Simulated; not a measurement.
Cf88+, configuration [Ne]. Method: Dirac Kohn-Sham, PBE, spin-unpolarised, spherical densities, point nucleus; computed with a radial shooting solver on a logarithmic mesh with Libxc functionals.

Unscreened Slater integrals over Kohn-Sham orbitals (cm^-1). Large and small components are both included. Empty in this configuration: 3s1/2.

| integral | value |
|---|---|
| F0(2p3/2,2p3/2) | 3914000 |
| F2(2p3/2,2p3/2) | 1858200 |
| F0(2p3/2,2p1/2) | 4339800 |
| G2(2p3/2,2p1/2) | 1731700 |
| F0(2p3/2,2s1/2) | 3906000 |
| G1(2p3/2,2s1/2) | 2216900 |
| F0(2p3/2,1s1/2) | 5351700 |
| G1(2p3/2,1s1/2) | 822860 |
| F0(2p3/2,3s1/2) | 2071600 |
| G1(2p3/2,3s1/2) | 221720 |
| F0(2p1/2,2p1/2) | 5008400 |
| F0(2p1/2,2s1/2) | 4355200 |
| G1(2p1/2,2s1/2) | 2092800 |
| F0(2p1/2,1s1/2) | 7109000 |
| G1(2p1/2,1s1/2) | 1069200 |
| F0(2p1/2,3s1/2) | 2173300 |
| G1(2p1/2,3s1/2) | 226010 |
| F0(2s1/2,2s1/2) | 3974800 |
| F0(2s1/2,1s1/2) | 5911100 |
| G0(2s1/2,1s1/2) | 831260 |
| F0(2s1/2,3s1/2) | 2089400 |
| G0(2s1/2,3s1/2) | 221430 |
| F0(1s1/2,1s1/2) | 1.7169e+07 |
| F0(1s1/2,3s1/2) | 2568700 |
| G0(1s1/2,3s1/2) | 201270 |
| F0(3s1/2,3s1/2) | 1601100 |

The run behind this took 0.04 s of wall time on one thread (processor not recorded).
